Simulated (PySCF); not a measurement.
## Computed properties of Si(H)(F)(Br)(OMe) (CH4BrFOSi), SMILES CO[SiH](F)Br

Si(H)(F)(Br)(OMe) (CH4BrFOSi), SMILES O(C)[SiH](Br)F. Geometry: PBE0-D3(BJ)/def2-SVP. This is a generated structure with no PubChem entry under its InChIKey; it may be hypothetical. The values are those of a single conformer. All values are computed for the isolated molecule unless a solvent is named; none is compared with measurement here.

**Structure.** All 21 harmonic modes at PBE0-D3(BJ)/def2-SVP (PySCF) are real, so it is a minimum. With heavy atoms numbered as in [SiH:1]([F:2])([Br:3])[O:4][CH3:5], the shortest bond between them is O4–C5 at 1.408 Å and the longest Si1–Br3 at 2.193 Å.

**Vibrations.** The strongest infrared lines (harmonic, unscaled, degenerate partners summed) lie at 1226 cm⁻¹ (253 km/mol, O 40 %, H 31 %, C 26 %), 825 cm⁻¹ (223 km/mol, H 70 %, Si 21 %), 938 cm⁻¹ (196 km/mol, Si 46 %, F 36 %, H 13 %). The softest mode is at 42 cm⁻¹ and the zero-point energy is 35.1 kcal/mol.

**Electronic structure.** M06-2X/def2-TZVP (PySCF) places the frontier levels at -10.07 and 1.24 eV, a gap of 11.31 eV, and gives a dipole moment of 2.30 D and a mean polarisability of 56.7 bohr³. PBE/def2-TZVP (PySCF) at the same geometry gives -7.32 and -0.52 eV, so its gap is 4.51 eV narrower. An orbital gap is neither the optical nor the fundamental gap.

**Excitations.** TDDFT-CAM-B3LYP/def2-SVPD (PySCF) has S1 at 7.56 eV (164 nm, f = 0.035, weak); the most intense of the 10 singlets computed lies at 8.80 eV (f = 0.10). T1 (TDA) is at 7.04 eV. TDDFT-PBE/def2-SVPD (PySCF) puts S1 at 6.67 eV. No vertical singlet excitation falls in the visible range (under 3.1 eV).

**NMR.** GIAO shifts at HF/pcSseg-1 (PySCF) (non-relativistic, atoms alike by connectivity averaged): ¹³C at 49.9 ppm against TMS; ¹H from 4.0 to 5.0 ppm against TMS; ²⁹Si at -27.4 ppm against TMS; ¹⁹F at -108.1 ppm against CFCl3. Without spin–orbit terms, shifts of atoms bonded to Cl or Br come out too high.

**Solvation.** SMD-M06-2X/6-31G* (PySCF) gives -1.8 kcal/mol in water, -4.3 kcal/mol in chloroform, -4.5 kcal/mol in diethylether (1 M in both phases, gas-phase geometry).
